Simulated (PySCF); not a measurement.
C3H6BNO. Atoms are numbered in the order given.

```xyz
12

C      1.1221    -1.8233     0.0000
C      0.2684    -0.7963     0.0000
C     -1.2658    -0.7625     0.0000
N     -1.2331     0.7121     0.0000
B      0.1907     0.7809     0.0000
O      1.0959     1.7940     0.0000
H      2.2045    -1.6546     0.0000
H      0.7846    -2.8677     0.0000
H     -1.7353    -1.2049     0.9003
H     -1.7353    -1.2049    -0.9003
H     -2.0476     1.3133     0.0000
H      0.6914     2.6697     0.0000
```
Charge 0, spin multiplicity 1.

Geometry optimised at r2SCAN-D4/def2-SVP. This is a generated structure with no PubChem entry under its InChIKey; it may be hypothetical. One conformer was computed; it need not be the lowest.

All values below come from PBE/def2-TZVP run with PySCF.

Atomic charges (e):

```
atom         IAO  Mulliken  meta-Löwdin
----  ----------  --------  -----------
C1         -0.31     -0.31        -0.26
C2         -0.12     -0.13        -0.08
C3    (withheld)      0.01        -0.10
N4    (withheld)     -0.39        -0.34
B5    (withheld)      0.27         0.25
O6         -0.52     -0.38        -0.49
H7          0.15      0.13         0.13
H8          0.14      0.11         0.12
H9    (withheld)      0.09         0.11
H10   (withheld)      0.09         0.11
H11         0.26      0.20         0.23
H12   (withheld)      0.30         0.35
```

### Question
Fill in the missing entries. (The exact figures need the calculation; the answer reports its results.)

### Answer

- C3, IAO: -0.15
- N4, IAO: -0.43
- B5, IAO: 0.33
- H9, IAO: 0.13
- H10, IAO: 0.13
- H12, IAO: 0.36

Computed Mayer and Wiberg (Löwdin basis) orders of the bonds:
```csv
bond,Mayer,Wiberg
C1–C2,1.89,2.07
C2–C3,0.96,1.08
C3–N4,1.01,1.21
C2–B5,1.00,1.06
N4–B5,1.24,1.60
B5–O6,1.35,2.00
C1–H7,0.95,0.88
C1–H8,0.94,0.89
C3–H9,0.93,0.87
C3–H10,0.93,0.87
N4–H11,0.92,0.89
O6–H12,0.88,0.95
```
